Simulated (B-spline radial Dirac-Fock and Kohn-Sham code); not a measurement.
## Core-level shifts of neptunium with charge state

The computed values come from a B-spline atomic structure program: Dirac-Fock energy differences between relaxed states, corrected for Breit and QED terms. Each ion is free and in its tabulated ground configuration. No correlation.

Reference: Np⁶³⁺, [Ar] 3d10 4s2, with K (1s) 122705.8 eV, L1 (2s) 26380.8 eV, L3 (2p3/2) 21553.9 eV, M2 (3p1/2) 9108.1 eV, M3 (3p3/2) 8128.1 eV. Shifts from it, in eV (a dash: the subshell is empty, belongs to an open shell averaged over j, or its hole state is left out as unreliable):

```
  ion  configuration  K (1s)  L1 (2s)  L3 (2p3/2)  M2 (3p1/2)  M3 (3p3/2)
Np⁶⁴⁺  [Ar] 3d10 4s1  +127.6   +113.6      +117.3      +104.4      +102.1
Np⁶⁵⁺      [Ar] 3d10  +261.6   +231.8      +235.4      +209.5      +204.8
Np⁶⁶⁺       [Ar] 3d9       ?        ?           ?           ?           ?
Np⁶⁷⁺       [Ar] 3d8  +711.5   +666.0      +668.5      +544.7      +521.8
Np⁶⁸⁺       [Ar] 3d7  +940.2   +886.4      +888.3      +714.4      +682.2
```

**Question.** Give the missing shifts for Np⁶⁶⁺.

**Answer.** K (1s) +485.3, L1 (2s) +447.8, L3 (2p3/2) +450.9, M2 (3p1/2) +376.4, M3 (3p3/2) +362.6 (eV).
